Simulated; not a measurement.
`ClB(Cl)[SiH2][GeH3]` + `CCN` → `CCB(Cl)Cl` + `N[SiH2][GeH3]`  (formal exchange of groups at a B–Si bond)

Gas-phase electronic energies from the program, PBE0-D4/def2-TZVP geometries. CBS: MP2 limit from def2 TZ/QZ plus the TZ coupled-cluster correction, frozen cores. This one scheme is used for every species. Functionals use def2-TZVPP. For Ge outer-core shells are correlated without core-valence functions, which leaves a few kJ/mol of doubt a bond. Scalar relativity is left out up to krypton. One conformer a species, not always the lowest.

```json
{"level": "B2PLYP", "ΔE (kJ/mol)": "-129.9"}
{"level": "r2SCAN", "ΔE (kJ/mol)": "-126.8"}
{"level": "HF/def2-TZVPP", "ΔE (kJ/mol)": "-138.7"}
{"level": "HF/CBS(def2)", "ΔE (kJ/mol)": "-139.8"}
```

**Question.** What does CCSD(T)/CBS give? (Estimate.)

**Answer.** The calculation gave: -128.6 kJ/mol. The listed levels differ from it by -1.3, 1.8, -10.1, -11.2 kJ/mol.

Largest T1 diagnostic among the species: 0.013.

From PBE to PBE0 (25 % exact exchange), in def2-TZVPP and without D4, ΔE moves by −8.1 kJ/mol. In def2-TZVPP, CCSD(T) changes the Hartree–Fock value by +12.5 kJ/mol (the triples alone add +3.0 kJ/mol) and MP2 changes it by +3.0 kJ/mol.

CCSD(T)/CBS has its own doubt, a few kJ/mol and more with outer-core shells, so smaller differences from it don't rank the levels.

Wall-clock times of runs on species here (10 atoms): PBE0-D4/def2-TZVPP single point (4 runs), 1.2 to 4 s each on 2 to 4 threads, plus one NVIDIA H100 GPU for one of the runs; PBE0-D4/def2-TZVP vibrational analysis (3 runs), 47 s to 2.5 min each on 2 to 4 threads. They ran on AMD EPYC 7R13 or Arm Neoverse V1 (where recorded). Some hosts and some GPUs were shared, so the times are rough. The program was a development build.
